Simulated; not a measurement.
Calculated with an electronic-structure code (gas phase, PBE0-D4/def2-TZVP geometries, no zero-point term in ΔE). CBS: MP2 limit from def2 TZ/QZ plus the TZ coupled-cluster correction, frozen cores. This one scheme is used for every species. For Br outer-core shells are correlated without core-valence functions, which leaves a few kJ/mol of doubt a bond. Scalar relativity is left out up to krypton. One conformer a species, not always the lowest.

Reaction (ligand exchange at the Si–C bond): `S=C[SiH2]Br` + `C#CO` → `C#CO[SiH2]Br` + `C=S`

```json
{"species": "`S=C[SiH2]Br`", "CCSD(T)/CBS(def2) energy (Eh)": "-3300.04247"}
{"species": "`C#CO`", "CCSD(T)/CBS(def2) energy (Eh)": "-152.38380"}
{"species": "`C#CO[SiH2]Br`", "CCSD(T)/CBS(def2) energy (Eh)": "-3015.47100"}
{"species": "`C=S`", "CCSD(T)/CBS(def2) energy (Eh)": "-436.98974"}
```

Work out ΔE.

ΔE = (-3015.47100) + (-436.98974) − (-3300.04247) − (-152.38380) = -0.03447 Eh = -0.94 eV.

What do rigid-rotor, harmonic-oscillator terms from PBE0-D4/def2-TZVP frequencies (298.15 K, 1 bar) make of the CCSD(T)/CBS value? (Estimate.)

Computed: ΔZPE = 0.00 eV, ΔH = -0.94 eV, ΔS = -11 J/(mol·K), ΔG = -0.91 eV. Modes under 50 cm⁻¹ make the entropy rough.

Largest T1 diagnostic among the species: 0.016.

At CCSD(T), def2-SVP lies +0.10 eV from the extrapolated value and def2-TZVPP −0.01 eV. Leaving LDA and LC-ωPBE aside and taking each functional with its dispersion term where it has one, the values, not all of them listed here, spread over 0.22 eV, from BHLYP-D4 to PBE-D4.

Wall times of runs on species here (4 to 8 atoms): PBE-D4/def2-TZVPP single point (4 runs), 0.5 to 3.9 s each; PBE0-D4/def2-TZVPP single point (4 runs), 0.45 to 5.5 s each; PBE0-D4/def2-TZVP relaxation (4 runs), 3.5 to 42 s each; CCSD(T)/def2-TZVPP single point (4 runs), 1.8 s to 2.4 min each. They ran on 2 to 4 threads of Arm Neoverse V1 or Arm Neoverse V2. The hosts were shared with other jobs. The program was a development build.
